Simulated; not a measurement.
Reactions of acetaldehyde.

Isolated molecules relaxed with PBE0-D4/def2-TZVP; ΔE leaves out vibrations. CCSD(T)/CBS is the MP2 limit (def2-TZVPP, def2-QZVPP) plus CCSD(T) − MP2 in def2-TZVPP, frozen cores. This one scheme is used for every species, atoms too. Functionals use def2-TZVPP. B3LYP here is the variant with VWN-RPA as its local correlation; programs differ in this. No spin–orbit coupling; open shells (•) take unrestricted orbitals. Spin–orbit coupling would lower the free atoms: a little for Cl. Elements past krypton have def2 core potentials. Bonds to Ge, Sb are less sure, by a few kJ/mol each and by 10 to 20 or more in all where they break to atoms, as the def2 sets lack core-valence functions. Scalar relativity is left out up to krypton. Each species was taken in one conformer, which may not be the lowest.

```tsv
reaction	r2SCAN-D4 (kJ/mol)	CCSD/CBS(def2) (kJ/mol)	ωB97X-V (kJ/mol)	B3LYP-D4 (kJ/mol)	CCSD(T)/CBS(def2) (kJ/mol)
`CC=O` + `[SiH3]`• → `C[C]=O`• + SiH₄	-3	-4	-12	-8	-5
`CC=O` + Cl• → `C[C]=O`• + HCl	-61	-43	-50	-48	-49
`CC=O` + `OC[SiH2]Cl` → `O=COC[SiH2]Cl` + CH₄	-72	-57	-66	-67	-60
`CC=O` + `OCS` → `COCS` + `C=O`	65	65	62	60	64
`CC=O` + `[SiH3][GeH2][SH]` → `C[SiH2][GeH2][SH]` + `C=O`	-4	-8	-4	-6	-9
`CC=O` + `[NH2][SbH2]` → `O=C[NH][SbH2]` + CH₄	-91	-73	-81	-87	-77
```

Largest T1 diagnostic: 0.019, for `C[C]=O`•.

Wall-clock times of runs on species here (2 to 12 atoms): PBE0-D4/def2-TZVPP single point (15 runs), 0.2 to 5.5 s each; PBE0-D4/def2-TZVP vibrational analysis (13 runs), 1.5 s to 4.7 min each. They ran on 2 to 4 threads of various AMD EPYC, Arm Neoverse and Intel Xeon processors (where recorded). Some hosts were shared, so the times are rough. The program was a development build.
